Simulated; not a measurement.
Results of a calculation; reference values are marked as such.
Species: the bohrium ion Bh5+. Configuration: [Rn] 5f14 6d2 (the NIST ground configuration).

Code: a radial shooting solver on a logarithmic mesh with Libxc functionals. Model: scalar-relativistic Kohn-Sham, BLYP, spin-polarised, spherical densities, finite nucleus; open shells are filled with parallel spins first (spin-orbit coupling, left out, can overturn this in heavy ions); Fermi nuclear charge, rms radius 5.97 fm (estimated from 0.836 A^(1/3) + 0.57 fm).

Energy parts (Ry):
| part | energy |
|---|---|
| total | -82952.5364 |
| kinetic | 105801.6777 |
| electron-nucleus | -217079.3363 |
| Hartree | 29574.9206 |
| exchange-correlation | -1249.7984 |

Orbitals (lengths in bohr, moments of r in powers of bohr; <r^-3> diverges for s and p1/2):
\begin{tabular}{lrrrrrr}
orbital & occ. & eigenvalue (Ry) & <r^2> & <1/r> & <r^4> & <r^-3> \\ \hline
1s down & 1 & -12489.83 & 0.0001649 & 166.8 & 8.307e-08 & - \\
1s up & 1 & -12489.83 & 0.0001649 & 166.8 & 8.307e-08 & - \\
2s up & 1 & -2489.847 & 0.002412 & 39.42 & 0.00001044 & - \\
2s down & 1 & -2489.842 & 0.002412 & 39.42 & 0.00001044 & - \\
2p up & 3 & -1930.815 & 0.002397 & 29.47 & 0.00001160 & 93260 \\
2p down & 3 & -1930.811 & 0.002397 & 29.47 & 0.00001160 & 93260 \\
3s up & 1 & -661.2418 & 0.01559 & 14.21 & 0.0003689 & - \\
3s down & 1 & -661.2402 & 0.01559 & 14.21 & 0.0003689 & - \\
3p up & 3 & -510.9642 & 0.01808 & 11.50 & 0.0005118 & 24060 \\
3p down & 3 & -510.9625 & 0.01808 & 11.50 & 0.0005118 & 24060 \\
3d up & 5 & -410.5009 & 0.01533 & 10.43 & 0.0004074 & 2257 \\
3d down & 5 & -410.4976 & 0.01533 & 10.43 & 0.0004074 & 2257 \\
4s up & 1 & -186.4256 & 0.06995 & 6.229 & 0.006969 & - \\
4s down & 1 & -186.4216 & 0.06996 & 6.229 & 0.006969 & - \\
4p up & 3 & -137.6896 & 0.08630 & 5.191 & 0.01076 & 6833 \\
4p down & 3 & -137.6860 & 0.08630 & 5.191 & 0.01076 & 6833 \\
4d up & 5 & -99.41529 & 0.09307 & 4.662 & 0.01311 & 600.6 \\
4d down & 5 & -99.41101 & 0.09307 & 4.662 & 0.01311 & 600.6 \\
4f up & 7 & -62.51586 & 0.08546 & 4.313 & 0.01239 & 140.4 \\
4f down & 7 & -62.51180 & 0.08546 & 4.313 & 0.01239 & 140.4 \\
5s up & 1 & -48.80354 & 0.2755 & 2.928 & 0.1055 & - \\
5s down & 1 & -48.79366 & 0.2755 & 2.928 & 0.1055 & - \\
5p up & 3 & -32.81706 & 0.3639 & 2.434 & 0.1870 & 1875 \\
5p down & 3 & -32.80848 & 0.3639 & 2.434 & 0.1870 & 1875 \\
5d up & 5 & -19.22270 & 0.4773 & 2.064 & 0.3372 & 142.3 \\
5d down & 5 & -19.21410 & 0.4769 & 2.064 & 0.3363 & 142.3 \\
6s up & 1 & -11.26915 & 1.223 & 1.286 & 2.106 & - \\
6s down & 1 & -11.22268 & 1.215 & 1.291 & 2.076 & - \\
6p up & 3 & -7.25457 & 1.886 & 1.001 & 5.109 & 337.3 \\
6p down & 3 & -7.16913 & 1.872 & 1.006 & 5.044 & 342.8 \\
5f up & 7 & -6.76442 & 0.8006 & 1.581 & 1.130 & 21.67 \\
5f down & 7 & -6.74202 & 0.7931 & 1.586 & 1.103 & 21.80 \\
6d up & 2 & -4.04291 & 3.454 & 0.7205 & 17.76 & 16.64 \\
6d down & 0 & -3.93540 & 3.499 & 0.7188 & 18.40 & 16.64 \\
\end{tabular}

The highest occupied level is 6d up at -55.007 eV. Spin moment in Bohr magnetons: 2. Summed over all electrons, <r^2> = 42.38 bohr^2, which gives a Langevin (diamagnetic) susceptibility term of -33.6 x 10^-6 cm^3/mol. The electron density at the nucleus is 2.568e+07 e/bohr^3 (large components only). The spin density at the nucleus is -76.05 e/bohr^3 (1s -0.38, 2s -4.46, 3s 1.61, 4s 2.75, 5s 0.39, 6s -75.96).

Run time: the calculation behind this took 0.38 s (wall time) on one thread (processor not recorded).
